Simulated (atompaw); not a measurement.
Pseudopotential generation for Dy: PAW (atompaw), PBE, scalar-relativistic.

- Element: Dy (Z = 66)
- Generator: atompaw 4.2.0.5
- Type: PAW
- Functional: PBE
- Relativity: scalar-relativistic
- Frozen core: [Kr]
- Valence charge: 30
- Reference configuration: 4d10 4f10 5s2 5p6 5d1 6s1 6p0
- Partial waves: 5s (bound): rc 1.40 bohr; 6s (bound): rc 2.40 bohr; 5p (bound): rc 2.40 bohr; 6p (bound, empty): rc 2.40 bohr; 4d (bound): rc 0.65 bohr; 5d (bound): rc 2.40 bohr; 4f (bound): rc 1.35 bohr; 4f channel at 2.65 Ry: rc 1.35 bohr
- Local potential: bessel scheme, radius 2.25 bohr
- Core correction: smooth core density matched at 1.45 bohr
- Augmentation charge: besselshape compensation charge, radius 2.15 bohr; PAW radius 2.40 bohr; waves and projectors: custom polynom vanderbiltortho

Problem. Does this generation succeed?

Solution. No. atompaw 4.2.0.5 stopped with "atompaw: The overlap operator has at least one negative eigenvalue!": the overlap operator built from these waves and projectors is not positive definite.

Time and hardware: the atompaw run behind this lasted 1.9 min of wall time on one thread (processor not recorded).
